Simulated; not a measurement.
The numbers below are computed, except where a source is named.
Ac55+, configuration [Ar] 3d10 4s2 4p4. Level of theory: scalar-relativistic Kohn-Sham, PBEsol, spin-polarised, spherical densities, finite nucleus; open shells are filled with parallel spins first (spin-orbit coupling, left out, can overturn this in heavy ions); Fermi nuclear charge, rms radius 5.6697 fm (a radial shooting solver on a logarithmic mesh with Libxc functionals).

Radial electron density D(r) = 4 pi r^2 rho(r):

r (bohr)  D(r) (e/bohr)  spin D(r)
0.001298          26.20   0.000149
0.001463          30.53   0.000357
0.001637          35.09   0.000659
0.001845          40.57    0.00115
0.002081          46.67    0.00191
0.002346          53.39    0.00305
0.002645          60.71    0.00476
0.002982          68.55    0.00729
0.003336          76.24     0.0107
0.003761          84.73     0.0160
0.00424           93.27     0.0236
0.004781          101.6     0.0346
0.00539           109.3     0.0502
0.006078          116.1     0.0722
0.006798          121.2      0.101
0.007665          125.1      0.142
0.008642          127.0      0.199
0.009744          127.0      0.274
0.01099           125.0      0.373
0.01229           121.9      0.491
0.01385           117.8      0.646
0.01562           114.1      0.834
0.01761           111.9       1.05
0.01986           112.6       1.28
0.02239           117.1       1.51
0.02504           124.9       1.69
0.02824           136.4       1.82
0.03184           149.4       1.83
0.0359            161.3       1.68
0.04047           168.9       1.37
0.04563           169.8      0.920
0.05104           163.9      0.462
0.05755           152.0     0.0832
0.06489           138.2    0.00762
0.07316           127.8      0.390
0.08249           125.2       1.24
0.09226           130.6       2.29
0.104             141.4       3.26
0.1173            150.3       3.58
0.1322            149.5       2.96
0.1491            135.1       1.60
0.1681            109.9      0.292
0.188             83.27     0.0518
0.212             59.59       1.48
0.239             45.13       4.35
0.2695            38.24       7.38
0.3039            33.70       9.03
0.3426            27.38       8.53
0.3832            19.51       6.53
0.4321            11.16       3.92
0.4872            5.086       1.85
0.5493            1.806      0.675
0.6193           0.4874      0.187
0.6983          0.09713     0.0383
0.781           0.01593    0.00644
0.8806         0.001603   0.000663
0.9929        0.0001067  0.0000451

D(r) has 3 maxima, at r = 0.00914, 0.0435, 0.124 bohr, and minima at 0.0183, 0.0805 bohr, inside which lie 1.86, 10.86 electrons.

Timing: the calculation behind this took 0.13 s of wall time on one thread (processor not recorded).
